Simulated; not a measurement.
Species: neutral calcium. Configuration: [Ne] 3s2 3p4 4s2 4f2 (not the ground configuration).

Calculated with a radial shooting solver on a logarithmic mesh with Libxc functionals: non-relativistic Kohn-Sham, r2SCAN, spin-polarised, spherical densities, point nucleus; open shells are filled with parallel spins first; meta-GGA in the generalised Kohn-Sham scheme.

Energy parts (hartree):
| part | energy |
|---|---|
| total | -674.63698 |
| kinetic | 674.01053 |
| electron-nucleus | -1580.75843 |
| Hartree | 267.08672 |
| exchange-correlation | -34.97580 |

Orbitals (lengths in bohr, moments of r in powers of bohr; <r^-3> diverges for s and p1/2):
orbital  occ.  eigenvalue (hartree)   <1/r>    <r^-3>     <r^2>
1s up       1             -146.1844   19.53         -  0.008044
1s down     1             -146.1496   19.53         -  0.008040
2s up       1             -16.44040   4.031         -    0.1578
2s down     1             -16.42469   4.028         -    0.1576
2p up       3             -13.57219   3.946     184.3    0.1326
2p down     3             -13.53644   3.942     183.8    0.1325
3s up       1              -2.71483   1.259         -     1.403
3s down     1              -2.55513   1.250         -     1.426
3p up       3              -1.96112   1.157     22.37     1.602
3p down     1              -1.80930   1.146     21.98     1.652
4s up       1              -0.49375  0.4472         -     9.797
4s down     1              -0.48396  0.4386         -     10.01
4f up       2              -0.02070  0.1180  0.003533     121.3

The highest occupied level is 4f up at -0.563 eV. Spin moment in Bohr magnetons: 4.

The run behind this took 0.3 s (wall time) on one thread (processor not recorded).
